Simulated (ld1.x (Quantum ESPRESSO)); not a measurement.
**Scattering properties, TM potential for Se**

Se (Z = 34), norm-conserving Troullier–Martins (Kleinman–Bylander form), made with ld1.x (Quantum ESPRESSO) 7.5 (PBE, scalar-relativistic). Core [Ar] 3d10, reference 4s2 4p3.5 (charge +0.5). Waves: 4s (bound): rc 1.55 bohr; 4p (bound): rc 1.85 bohr. Local part: the p channel. Core correction: Bessel-smoothed model core inside 1.10 bohr.

The phase is arctan(r·u′/u) with u = r·R(r), unwrapped; energies in Ry, scanned from -4 to 5 Ry. A pole is an energy at which the radial function vanishes at the test radius. The pseudo phase is shifted by a multiple of π to meet the all-electron one at the reference energy, and phase errors are pseudo minus all-electron; the curves can meet again beyond the range given. Levels narrower than the energy grid can be missing from the lists of poles.

```json
{"channel": "s", "radius (bohr)": "2.00", "reference energy (Ry)": "-1.61", "poles, all-electron": "0.54", "poles, pseudo": "0.59", "unbroken range about the reference energy with phases within 0.05 rad": "below 4.2", "phase error 1 Ry above the reference energy (rad)": "+0.002"}
{"channel": "p", "radius (bohr)": "2.00", "reference energy (Ry)": "-0.79", "poles, all-electron": "2.17", "poles, pseudo": "2.06", "unbroken range about the reference energy with phases within 0.05 rad": "below 4.8", "phase error 1 Ry above the reference energy (rad)": "-0.003"}
```

Phases in the p channel:

```
E (Ry)  all-electron  pseudo
 -4.00         1.244   1.242
 -3.52         1.205   1.203
 -3.04         1.152   1.150
 -2.56         1.072   1.070
 -2.08         0.940   0.937
 -1.60         0.688   0.686
 -1.12         0.165   0.164
 -0.64        -0.579  -0.579
 -0.16        -1.049  -1.050
  0.32        -1.275  -1.278
  0.80        -1.399  -1.404
  1.28        -1.478  -1.484
  1.76        -1.534  -1.541
  2.24        -1.577  -1.586
  2.72        -1.613  -1.625
  3.20        -1.646  -1.662
  3.68        -1.677  -1.699
  4.16        -1.709  -1.739
  4.64        -1.744  -1.787
```

Cost: the calculation behind this took 1.3 s on one thread (processor not recorded).
